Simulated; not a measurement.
A set of 12 reactions (redistribution), with CCSD(T)/CBS values in kJ/mol:

| reaction | ΔE |
| --- | --- |
| `F[CH2][GeH2][SH]` + `[SeH][SnH3]` → `F[CH2][GeH3]` + `[SH][SnH2][SeH]` | -18.9 |
| `[SiH3][NH][GaH][SiH3]` + `[OH][AlH][SiH2]O` → `O[SiH2][GaH][SiH3]` + `[OH][AlH][NH][SiH3]` | -53.3 |
| `O[SiH](O)N[SiH](F)F` + `F[SiH2][CH2][GeH3]` → `O[SiH](O)C[SiH2]F` + `F[SiH](F)[NH][GeH3]` | 42.0 |
| `Cl[SiH2][O][GeH3]` + `BB1CN1` → `Cl[SiH2]B1CN1` + `B[O][GeH3]` | -20.2 |
| `CS[Si](F)(F)Cl` + `C[O][Zn][F]` → `CO[Si](F)(F)SC` + `[F][Zn][Cl]` | -123.5 |
| `S=C[SiH2]Br` + `C[O][AlH2]` → `C[SiH2]Br` + `[AlH2][O]C=S` | -82.1 |
| `Cl[SiH2][O][GeH3]` + `[AlH2][SiH2][SiH2]Cl` → `[AlH2][SiH2][GeH3]` + `Cl[SiH2]O[SiH2]Cl` | -75.3 |
| `O[SiH](O)N[SiH](F)F` + `C[SiH](F)N[SiH](Cl)Cl` → `F[SiH](F)N[SiH](Cl)Cl` + `C[SiH](F)N[SiH](O)O` | 3.4 |
| `Cl[SiH2][O][GeH3]` + `BC[SiH3]` → `[SiH3]C[SiH2]Cl` + `B[O][GeH3]` | -14.5 |
| `CS[Si](F)(F)Cl` + `O[SiH2][GeH3]` → `CS[SiH](F)Cl` + `O[SiH2][GeH2][F]` | 96.9 |
| `B[SiH2]C#N` + `F[SiH2]N[SiH3]` → `B[SiH2]N[SiH2]F` + `N#C[SiH3]` | 11.1 |
| `O[SiH2][SiH]1CO1` + `O[SiH](O)S[SiH2]Cl` → `Cl[SiH2][SiH]1CO1` + `O[SiH2]S[SiH](O)O` | -14.0 |

Program: an electronic-structure code. Geometries: PBE0-D4/def2-TZVP. ΔE: electronic, gas phase. CBS: MP2 limit from def2 TZ/QZ plus the TZ coupled-cluster correction, frozen cores. This one scheme is used for every species. Functionals use def2-TZVPP. B3LYP here is the variant with VWN-RPA as its local correlation; programs differ in this. Elements past krypton have def2 core potentials. For Br, Ga, Ge, Se, Sn outer-core shells are correlated without core-valence functions, which leaves a few kJ/mol of doubt a bond. Scalar relativity is left out up to krypton. One conformer a species, not always the lowest. Close contacts that the SMILES don't draw, and that count in the energies: Cl···Al 2.53 Å in `[AlH2][SiH2][SiH2]Cl`.

Problem. Give the mean, mean absolute and largest difference (level minus CCSD(T)/CBS, kJ/mol) for: PBE-D4, B3LYP-D4, ωB97M-V, B2PLYP, PBE, r2SCAN, B3LYP, MP2/def2-TZVPP, SCS-MP2/def2-TZVPP, CCSD(T)/def2-TZVPP, MP2/def2-QZVPP, HF/CBS(def2), MP2/CBS(def2), CCSD/CBS(def2). (Estimate.)

Solution. The calculation gave: 
| level | mean | mean absolute | largest |
| --- | --- | --- | --- |
| PBE-D4 | -0.9 | 7.9 | 19.6 |
| B3LYP-D4 | -1.4 | 3.1 | -8.0 |
| ωB97M-V | -1.4 | 4.0 | -9.2 |
| B2PLYP | -0.8 | 3.1 | 6.3 |
| PBE | -1.0 | 7.6 | 20.6 |
| r2SCAN | -0.8 | 4.4 | -16.8 |
| B3LYP | -1.5 | 4.1 | -8.9 |
| MP2/def2-TZVPP | 0.3 | 2.5 | 9.2 |
| SCS-MP2/def2-TZVPP | 0.7 | 2.2 | 6.5 |
| CCSD(T)/def2-TZVPP | 0.4 | 2.1 | 7.6 |
| MP2/def2-QZVPP | 0.1 | 1.5 | 6.6 |
| HF/CBS(def2) | -1.0 | 9.9 | -29.0 |
| MP2/CBS(def2) | 0.0 | 1.9 | 5.4 |
| CCSD/CBS(def2) | 0.1 | 2.1 | -5.2 |

The largest T1 diagnostic in the set is 0.018, for `[AlH2][O]C=S` (customary mark 0.02).

CCSD(T)/CBS is a level of theory with its own doubt, and the functionals carry their triple-zeta basis error, so these figures describe this set and don't rank the functionals.

Wall-clock times of runs on species here (3 to 15 atoms): PBE-D4/def2-TZVPP single point (43 runs), 0.7 to 14 s each on 2 to 4 threads, plus one NVIDIA H100 GPU for 7 of the runs; B3LYP-D4/def2-TZVPP single point (43 runs), 0.95 to 22 s each on 2 to 4 threads, plus one NVIDIA H100 GPU for 7 of the runs; wB97M-V/def2-TZVPP single point (43 runs), 2.8 to 39 s each on 2 to 4 threads, plus one NVIDIA H100 GPU for 7 of the runs; MP2/def2-QZVPP single point (39 runs), 3.2 to 43 s each on 2 to 4 threads, plus one NVIDIA H100 GPU for 9 of the runs; PBE0-D4/def2-TZVP relaxation (43 runs), 4.7 s to 6.3 min each on 2 to 4 threads, plus one NVIDIA H100 GPU for 9 of the runs; PBE0-D4/def2-TZVP vibrational analysis (28 runs), 14 s to 7.6 min each on 2 to 4 threads, plus one NVIDIA H100 GPU for 2 of the runs. They ran on various AMD EPYC, Arm Neoverse and Intel Xeon processors (where recorded). Some hosts and some GPUs were shared, and the program was a development build.
